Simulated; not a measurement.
Md19+, configuration [Hg] 5f2.

Calculated with a radial shooting solver on a logarithmic mesh with Libxc functionals: scalar-relativistic Kohn-Sham, LDA (Slater exchange, VWN5 correlation), spin-polarised, spherical densities, finite nucleus; open shells are filled with parallel spins first (spin-orbit coupling, left out, can overturn this in heavy ions); Fermi nuclear charge, rms radius 5.89 fm (estimated from 0.836 A^(1/3) + 0.57 fm).

Energy parts (eV):
total: -965346.23
kinetic: 1186427.86
electron-nucleus: -2456217.97
Hartree: 318767.37
exchange-correlation: -14323.49

Orbitals (lengths in bohr, moments of r in powers of bohr; <r^-3> diverges for s and p1/2; r(max) is where P^2 peaks):
[
 {"orbital": "1s down", "occ.": "1", "eigenvalue (eV)": "-146531.4", "r(max)": "0.006783", "<r^-3>": "-"},
 {"orbital": "1s up", "occ.": "1", "eigenvalue (eV)": "-146531.4", "r(max)": "0.006783", "<r^-3>": "-"},
 {"orbital": "2s up", "occ.": "1", "eigenvalue (eV)": "-28778.19", "r(max)": "0.04157", "<r^-3>": "-"},
 {"orbital": "2s down", "occ.": "1", "eigenvalue (eV)": "-28778.16", "r(max)": "0.04157", "<r^-3>": "-"},
 {"orbital": "2p up", "occ.": "3", "eigenvalue (eV)": "-23120.30", "r(max)": "0.03661", "<r^-3>": "71390"},
 {"orbital": "2p down", "occ.": "3", "eigenvalue (eV)": "-23120.26", "r(max)": "0.03661", "<r^-3>": "71390"},
 {"orbital": "3s up", "occ.": "1", "eigenvalue (eV)": "-7793.162", "r(max)": "0.1185", "<r^-3>": "-"},
 {"orbital": "3s down", "occ.": "1", "eigenvalue (eV)": "-7792.651", "r(max)": "0.1185", "<r^-3>": "-"},
 {"orbital": "3p up", "occ.": "3", "eigenvalue (eV)": "-6255.106", "r(max)": "0.1237", "<r^-3>": "17980"},
 {"orbital": "3p down", "occ.": "3", "eigenvalue (eV)": "-6254.568", "r(max)": "0.1237", "<r^-3>": "17980"},
 {"orbital": "3d up", "occ.": "5", "eigenvalue (eV)": "-5106.614", "r(max)": "0.1016", "<r^-3>": "1817"},
 {"orbital": "3d down", "occ.": "5", "eigenvalue (eV)": "-5106.171", "r(max)": "0.1016", "<r^-3>": "1817"},
 {"orbital": "4s up", "occ.": "1", "eigenvalue (eV)": "-2394.309", "r(max)": "0.2625", "<r^-3>": "-"},
 {"orbital": "4s down", "occ.": "1", "eigenvalue (eV)": "-2393.944", "r(max)": "0.2625", "<r^-3>": "-"},
 {"orbital": "4p up", "occ.": "3", "eigenvalue (eV)": "-1892.648", "r(max)": "0.2853", "<r^-3>": "4988"},
 {"orbital": "4p down", "occ.": "3", "eigenvalue (eV)": "-1892.300", "r(max)": "0.2853", "<r^-3>": "4988"},
 {"orbital": "4d up", "occ.": "5", "eigenvalue (eV)": "-1454.874", "r(max)": "0.2875", "<r^-3>": "468.6"},
 {"orbital": "4d down", "occ.": "5", "eigenvalue (eV)": "-1454.486", "r(max)": "0.2875", "<r^-3>": "468.7"},
 {"orbital": "4f up", "occ.": "7", "eigenvalue (eV)": "-1016.180", "r(max)": "0.2447", "<r^-3>": "108.9"},
 {"orbital": "4f down", "occ.": "7", "eigenvalue (eV)": "-1015.647", "r(max)": "0.2447", "<r^-3>": "108.9"},
 {"orbital": "5s up", "occ.": "1", "eigenvalue (eV)": "-863.8356", "r(max)": "0.5295", "<r^-3>": "-"},
 {"orbital": "5s down", "occ.": "1", "eigenvalue (eV)": "-862.2852", "r(max)": "0.5292", "<r^-3>": "-"},
 {"orbital": "5p up", "occ.": "3", "eigenvalue (eV)": "-696.6164", "r(max)": "0.5908", "<r^-3>": "1390"},
 {"orbital": "5p down", "occ.": "3", "eigenvalue (eV)": "-694.7840", "r(max)": "0.5904", "<r^-3>": "1394"},
 {"orbital": "5d up", "occ.": "5", "eigenvalue (eV)": "-538.0049", "r(max)": "0.6483", "<r^-3>": "118.4"},
 {"orbital": "5d down", "occ.": "5", "eigenvalue (eV)": "-536.0186", "r(max)": "0.6478", "<r^-3>": "118.6"},
 {"orbital": "6s up", "occ.": "1", "eigenvalue (eV)": "-409.7442", "r(max)": "1.005", "<r^-3>": "-"},
 {"orbital": "6s down", "occ.": "1", "eigenvalue (eV)": "-408.0410", "r(max)": "1.006", "<r^-3>": "-"},
 {"orbital": "5f up", "occ.": "2", "eigenvalue (eV)": "-383.1493", "r(max)": "0.7199", "<r^-3>": "22.04"},
 {"orbital": "5f down", "occ.": "0", "eigenvalue (eV)": "-381.1240", "r(max)": "0.7193", "<r^-3>": "22.05"}
]

The highest occupied level is 5f up at -383.15 eV. For comparison, the ionisation energy in NIST's Atomic Spectra Database is 412 eV (theoretical). In exact Kohn-Sham theory the highest level is minus the ionisation energy, but local and semilocal functionals leave it too shallow, through self-interaction and a potential that decays too fast; potentials with the right tail come closer. The density falls to 0.001 e/bohr^3 at r = 1.97 bohr. Summed over all electrons, <r^2> = 15.81 bohr^2, which gives a Langevin (diamagnetic) susceptibility term of -12.5 x 10^-6 cm^3/mol. The spin density at the nucleus is -26.15 e/bohr^3 (1s 0.15, 2s -4.11, 3s -16.21, 4s 10.24, 5s -48.29, 6s 32.07).

Time and hardware: the run behind this took 0.31 s of wall time on one thread (processor not recorded).
